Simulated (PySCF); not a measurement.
**NMR data sheet: 3-Hydroxypyridine**

```yaml
Formula: C5H5NO
SMILES: Oc1cccnc1
Point_group_of_the_computed_structure: Cs
Degrees_of_unsaturation: 4
Carbon_signals: 5
Proton_signals: 5
```

Numbering as in the mapped SMILES `[OH:1][c:2]1[cH:3][cH:4][cH:5][n:6][cH:7]1`. Each H is labelled by its parent atom.

- coordinates at the PBE0-D3(BJ)/def2-TZVP level
- NMR shieldings at B97-2/pcSseg-2/GIAO
- program: PySCF
- one computed conformer, relativity neglected, no solvent model

References, each an isolated molecule treated in the same way: TMS for 1H, 13C; 15N vs NH3; H2O for 17O.

| carbon | δC, type | δH (multiplicity) | HMBC from (2–3 bonds) | span of the C tensor (ppm) |
| --- | --- | --- | --- | --- |
| C2 | 160.3, C | – | H(C7), H(C3), H(C4) | 192 |
| C3 | 126.7, CH | 7.35 (m) | H(C5), H(C7), H(C4) | 203 |
| C4 | 130.1, CH | 7.32 (m) | H(C5), H(C3) | 231 |
| C5 | 149.3, CH | 8.47 (d) | H(C7), H(C3), H(C4) | 217 |
| C7 | 142.6, CH | 8.32 (s) | H(C5), H(C3) | 174 |

Other nuclei:
| atoms | nucleus | environment | δ (ppm) | σ (ppm) |
| --- | --- | --- | --- | --- |
| H(O1) | 1H | hydrogen on a phenol-type oxygen | 4.17 | 27.47 |
| N6 | 15N | pyridine-type ring nitrogen | 359.5 | -97.7 |
| O1 | 17O | phenol-type oxygen | 101.5 | 226.1 |

Carbon types of the structure: 1 × C, 4 × CH, leaving 1 H on heteroatoms. δC 160.3: aromatic carbon bearing oxygen; σ withdrawal by the attached heteroatom moves it downfield of the ring CH carbons. δC 149.3, 142.6: aromatic CH next to a ring nitrogen; the adjacent pyridine-type nitrogen withdraws density from it. δC 130.1, 126.7: aromatic CH; the aromatic region. δH 8.47, 8.32: hydrogen on an aromatic CH next to a ring nitrogen; ring current plus the neighbouring ring nitrogen. δH 4.17: hydrogen on a phenol-type oxygen; exchangeable; this is the value without hydrogen bonding to other molecules.

OH and NH positions are those of a molecule without intermolecular hydrogen bonds; in solution they move with solvent, concentration and temperature, and exchange usually removes their couplings. Shifts are as computed. Against solution values, carbons near 30 ppm lie about +3 ppm off and those near 130 ppm about +7 ppm. Of 1211 compounds with measured shifts, 218 miss one by over three times the rms of a fit or turn the order of signals round; such compounds aren't used in these exercises. Experimental scales use liquid or dissolved standards, which lie at an offset from isolated NH3 (liquid NH3: subtract about 20 ppm) and H2O (liquid H2O: subtract about 36 ppm). Unscaled 15N shifts of sp2 nitrogen come out 20 to 40 ppm too high even then. No couplings were computed; multiplicities are counted from neighbouring protons, with m where these are inequivalent, close in shift, in a saturated or five-membered ring or joined by F or P, and br s for small geminal =CH2 splittings.

Timing: the B97-2/pcSseg-2 NMR shielding run behind this (12 atoms in its input) took 47 s of wall time on one thread of Arm Neoverse V1, with a peak memory of 1.3 GiB. The host was shared with other jobs.
